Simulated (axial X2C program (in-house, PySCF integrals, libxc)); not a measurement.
# Estimating the spin–orbit splitting of the π levels of NaAt

All values were computed with an in-house relativistic program for diatomic molecules. Spin-free means the one-electron spin-free X2C Hamiltonian; two-component (2c) means X2C with spin–orbit coupling and atomic mean-field two-electron Coulomb and Gaunt terms, so the difference of the two also holds small scalar two-electron terms. Basis: At dyall-cv3z [12s14p10d5f1g], Na dyall-cv3z [9s8p5d2f] (cores contracted in-house); Gaussian nuclei, density fitting, unrestricted open shells. Masses: At 209.987 u, Na 22.990 u.

Hartree–Fock at 2.822 Å, closed shell. Valence p splittings ε(p3/2) − ε(p1/2) of spherical Dirac–Hartree–Fock atoms with fractionally filled p shells: At 6p 3.442 eV.

```tsv
filled π level (eV), spin-free	At p share	Na p share
-7.85	0.92	0.04
```

Q: In first order a p shell splits by 3ζ/2 and a π orbital by ζ. Estimate the splitting of each π level from the shares.

A: level -7.85 eV: (2/3) × (0.92 × 3.442) = 2.12 eV.

The two-component Hartree–Fock calculation gives:

| ε(ω = 1/2) (eV) | σ share of it | ε(ω = 3/2) (eV) | splitting (eV) | estimate (eV) |
| --- | --- | --- | --- | --- |
| -10.530 | 0.40 | -6.967 | 3.56 | 2.12 |

The estimate leaves out the mixing of π1/2 with σ1/2 levels, which pushes the ω = 1/2 spinor up or down, the d and f parts of the orbital, small shares of the strongly split outer-core p shell of a metal, the Gaunt term (absent from the atomic values), and the change of the atomic p orbitals with charge; Löwdin shares depend on the basis.

Timing: 3 timed runs behind this (inputs of 2 atoms) took 3.1 to 47 s of wall time each, on one thread of Arm Neoverse V1. The hosts were shared, so the times are rough.
